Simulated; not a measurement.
Calculated with an electronic-structure code (gas phase, PBE0-D4/def2-TZVP geometries, no zero-point term in ΔE). CCSD(T)/CBS adds triple-zeta CCSD(T) − MP2 to the extrapolated MP2 energy (def2 sets, frozen cores). DFT in def2-TZVPP. def2 core potentials past Kr. For Sn outer-core shells are correlated without core-valence functions, which leaves a few kJ/mol of doubt a bond. Each species was taken in one conformer, which may not be the lowest.

`[SiH3][SnH]([Cl])[Cl]` + `OC(O)O` → `OC(O)[SiH3]` + `[OH][SnH]([Cl])[Cl]`  (formal exchange of groups at the Si–Sn bond)

Q: Is it downhill or uphill in electronic energy at CCSD(T)/CBS, and by how much? (Estimate.)

A: the program gave: Uphill: ΔE = +10.4 kJ/mol.

Q: What do these levels give: revPBE-D4, B97M-V, BHLYP-D4, B2PLYP, revPBE, HF/def2-SVP? (An estimate is asked.)

A: the program gave: revPBE-D4 15.6, B97M-V 14.7, BHLYP-D4 23.0, B2PLYP 11.6, revPBE 18.2, HF/def2-SVP 54.9 kJ/mol.

Largest T1 diagnostic among the species: 0.012.

From PBE to PBE0 (25 % exact exchange), in def2-TZVPP and without D4, ΔE moves by +7.0 kJ/mol. Leaving LDA and LC-ωPBE aside and taking each functional with its dispersion term where it has one, the values, not all of them listed here, spread over 20.9 kJ/mol, from BLYP-D4 to HSE06-D4. LDA lies +13.6 kJ/mol from PBE without D4.

Wall times of runs on species here (6 to 10 atoms): BLYP-D4/def2-TZVPP single point (4 runs), 1.6 to 3.8 s each; PBE0-D4/def2-TZVP vibrational analysis (3 runs), 61 s to 2.6 min each. They ran on 2 to 4 threads of Arm Neoverse V1 or Arm Neoverse V2 (where recorded). Some hosts were shared, and the program was a development build.
